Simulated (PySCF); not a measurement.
Computed with B3LYP-D3(BJ)/def2-TZVP // B3LYP-D3(BJ)/def2-SVP (PySCF). Isolated molecules, 0 K electronic values unless said otherwise. One relaxed conformer stands for a flexible species; it need not be the lowest. B3LYP has the VWN-RPA correlation part, as in Gaussian. Delta-SCF ions had no search for a lower state. Excitations are Tamm–Dancoff values on a coarser integration grid. The basis has no diffuse functions, so Rydberg states are missing or too high.

Reference species: [B(CH3)3(H2O)] (neutral, multiplicity 1).

The T1 excitation (TDA) is 6.16 eV and the vertical ionisation energy (Delta-SCF) comes out as 9.84 eV.

Changed species: [B(CH3)3(S(CH3)2)] (adduct with S(CH3)2; the reference has adduct with H2O).

Q: What does the change do to the T1 excitation (TDA) and vertical ionisation energy (Delta-SCF)?

A: the T1 excitation (TDA) decreases by 0.56 eV, to 5.60 eV; the vertical ionisation energy (Delta-SCF) falls by 0.71 eV, to 9.13 eV.
